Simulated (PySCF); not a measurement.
Isomers of C6H6F3P.

All values: PBE0/pcSseg-1 (PySCF) at GFN2-xTB geometries, gas phase, one conformer each.

(1) Rank by dipole moment, lowest first.
A. `[CH:1]#[C:2][CH2:3][P:4]([CH:5]=[CH2:6])[C:7]([F:8])([F:9])[F:10]` with C2–C3–P4–C5 -70°, C3–P4–C5–C6 -149°
B. `[F:1][C:2]([F:3])=[C:4]([F:5])[P:6]1[CH:7]=[CH:8][CH2:9][CH2:10]1` with C2–C4–P6–C7 -59°, C4–P6–C7–C8 -86°, C7–C8–C9–C10 -16°, C8–C9–C10–P6 23°, C4–P6–C10–C9 77°
C. `[CH:1]#[C:2][P:3]([CH2:4][CH:5]=[CH2:6])[C:7]([F:8])([F:9])[F:10]` with C2–P3–C4–C5 -166°, P3–C4–C5–C6 113°
D. `[CH2:1]=[CH:2]/[P:3]=[C:4](\[CH:5]=[CH2:6])[C:7]([F:8])([F:9])[F:10]` with C1–C2–P3–C4 -138°, P3–C4–C5–C6 -178°
E. `[CH3:1][C:2]1=[C:3]([CH3:4])[P:5]1[C:6]([F:7])=[C:8]([F:9])[F:10]` with C3–P5–C6–F7 -19°
F. `Cp1cccc1C(F)(F)F`

(2) Rank by the highest IAO charge on any atom, highest value first.
A. `[CH:1]#[C:2][P:3]([CH2:4][CH:5]=[CH2:6])[C:7]([F:8])([F:9])[F:10]` with C2–P3–C4–C5 -166°, P3–C4–C5–C6 113°
B. `[CH2:1]=[CH:2]/[P:3]=[C:4](\[CH:5]=[CH2:6])[C:7]([F:8])([F:9])[F:10]` with C1–C2–P3–C4 -138°, P3–C4–C5–C6 -178°
C. `[CH2:1]=[CH:2][C:3]1=[C:4]([CH3:5])[P:6]1[C:7]([F:8])([F:9])[F:10]` with C1–C2–C3–C4 174°
D. `[CH3:1][C:2]1=[C:3]([CH3:4])[P:5]1[C:6]([F:7])=[C:8]([F:9])[F:10]` with C3–P5–C6–F7 -19°

(3) Rank by LUMO energy, highest first.
A. `[CH2:1]=[CH:2]/[P:3]=[C:4](\[CH:5]=[CH2:6])[C:7]([F:8])([F:9])[F:10]` with C1–C2–P3–C4 -138°, P3–C4–C5–C6 -178°
B. `[CH:1]#[C:2][P:3]([CH2:4][CH:5]=[CH2:6])[C:7]([F:8])([F:9])[F:10]` with C2–P3–C4–C5 -166°, P3–C4–C5–C6 113°
C. `[CH2:1]=[CH:2][P:3]([C:4]#[C:5][CH3:6])[C:7]([F:8])([F:9])[F:10]` with C1–C2–P3–C4 -25°
D. `[CH2:1]=[CH:2][C:3]1=[C:4]([C:5]([F:6])([F:7])[F:8])[P:9]1[CH3:10]` with C1–C2–C3–C4 -178°
E. `[F:1][C:2]([F:3])([F:4])[P:5]1[CH:6]=[CH:7][CH2:8][CH:9]=[CH:10]1` with C2–P5–C6–C7 127°, C6–C7–C8–C9 -31°, C7–C8–C9–C10 31°, C2–P5–C10–C9 -127°
F. `[CH3:1][C:2]1=[C:3]([CH3:4])[P:5]1[C:6]([F:7])=[C:8]([F:9])[F:10]` with C3–P5–C6–F7 -19°

Results:

(1) A (1.85 D), C (2.23 D), B (2.56 D), E (2.92 D), F (3.26 D), D (3.56 D).

(2) B (+0.799 e), A (+0.632 e), C (+0.608 e), D (+0.500 e).

(3) F (-0.26 eV), E (-0.48 eV), C (-0.62 eV), B (-0.76 eV), D (-1.99 eV), A (-2.82 eV).

All values together:

```
               SMILES  μ (D)  HOMO (eV)  LUMO (eV)  lowest IAO charge (e)  highest IAO charge (e)  lowest Hirshfeld charge (e)  highest Hirshfeld charge (e)
C=C/P=C(\C=C)C(F)(F)F   3.56      -7.03      -2.82             -0.351 (C)              +0.799 (C)                   -0.098 (C)                    +0.250 (C)
     Cp1cccc1C(F)(F)F   3.26      -7.33      -1.93             -0.591 (C)              +0.802 (C)                   -0.152 (C)                    +0.249 (C)
 C=CC1=C(C(F)(F)F)P1C   3.38      -6.96      -1.99             -0.627 (C)              +0.802 (C)                   -0.178 (C)                    +0.255 (C)
   C=CP(C#CC)C(F)(F)F   3.25      -7.17      -0.62             -0.441 (C)              +0.631 (C)                   -0.142 (C)                    +0.208 (C)
 CC1=C(C)P1C(F)=C(F)F   2.92      -6.87      -0.26             -0.432 (C)              +0.500 (C)                   -0.106 (C)                    +0.134 (C)
   FC(F)=C(F)P1C=CCC1   2.56      -6.74      -0.52             -0.438 (C)              +0.509 (P)                   -0.115 (C)                    +0.145 (P)
   FC(F)(F)C1C=CPC=C1   1.88      -6.97      -0.37             -0.346 (C)              +0.809 (C)                   -0.100 (C)                    +0.263 (C)
 C=CC1=C(C)P1C(F)(F)F   3.23      -6.90      -1.49             -0.432 (C)              +0.608 (C)                   -0.114 (F)                    +0.189 (C)
   C#CCP(C=C)C(F)(F)F   1.85      -7.37      -0.80             -0.454 (C)              +0.625 (C)                   -0.112 (C)                    +0.211 (C)
   C#CP(CC=C)C(F)(F)F   2.23      -7.47      -0.76             -0.431 (C)              +0.632 (C)                   -0.122 (C)                    +0.211 (C)
     FC(F)(F)Cp1cccc1   2.76      -7.10      -1.61             -0.471 (C)              +0.809 (C)                   -0.131 (C)                    +0.255 (C)
   FC(F)(F)P1C=CCC=C1   3.18      -6.99      -0.48             -0.369 (C)              +0.628 (C)                   -0.114 (C)                    +0.208 (C)
```

Conformers: `[CH2:1]=[CH:2]/[P:3]=[C:4](\[CH:5]=[CH2:6])[C:7]([F:8])([F:9])[F:10]` with C1–C2–P3–C4 -138°, P3–C4–C5–C6 -178°; `[CH2:1]=[CH:2][C:3]1=[C:4]([C:5]([F:6])([F:7])[F:8])[P:9]1[CH3:10]` with C1–C2–C3–C4 -178°; `[CH2:1]=[CH:2][P:3]([C:4]#[C:5][CH3:6])[C:7]([F:8])([F:9])[F:10]` with C1–C2–P3–C4 -25°; `[CH3:1][C:2]1=[C:3]([CH3:4])[P:5]1[C:6]([F:7])=[C:8]([F:9])[F:10]` with C3–P5–C6–F7 -19°; `[F:1][C:2]([F:3])=[C:4]([F:5])[P:6]1[CH:7]=[CH:8][CH2:9][CH2:10]1` with C2–C4–P6–C7 -59°, C4–P6–C7–C8 -86°, C7–C8–C9–C10 -16°, C8–C9–C10–P6 23°, C4–P6–C10–C9 77°; `[F:1][C:2]([F:3])([F:4])[CH:5]1[CH:6]=[CH:7][PH:8][CH:9]=[CH:10]1` with C2–C5–C6–C7 -161°, C6–C7–P8–C9 35°, C7–P8–C9–C10 -35°, C2–C5–C10–C9 161°; `[CH2:1]=[CH:2][C:3]1=[C:4]([CH3:5])[P:6]1[C:7]([F:8])([F:9])[F:10]` with C1–C2–C3–C4 174°; `[CH:1]#[C:2][CH2:3][P:4]([CH:5]=[CH2:6])[C:7]([F:8])([F:9])[F:10]` with C2–C3–P4–C5 -70°, C3–P4–C5–C6 -149°; `[CH:1]#[C:2][P:3]([CH2:4][CH:5]=[CH2:6])[C:7]([F:8])([F:9])[F:10]` with C2–P3–C4–C5 -166°, P3–C4–C5–C6 113°; `[F:1][C:2]([F:3])([F:4])[CH2:5][p:6]1[cH:7][cH:8][cH:9][cH:10]1` with C2–C5–P6–C7 -83°; `[F:1][C:2]([F:3])([F:4])[P:5]1[CH:6]=[CH:7][CH2:8][CH:9]=[CH:10]1` with C2–P5–C6–C7 127°, C6–C7–C8–C9 -31°, C7–C8–C9–C10 31°, C2–P5–C10–C9 -127°.

Timing: 12 timed runs behind this (PBE0/pcSseg-1 NMR shielding; inputs of 16 atoms) needed 33 s to 2.3 min of wall time each (median 78 s), on one thread of various AMD EPYC, Arm Neoverse and Intel Xeon processors (where recorded). Some hosts were shared, so the times are rough.
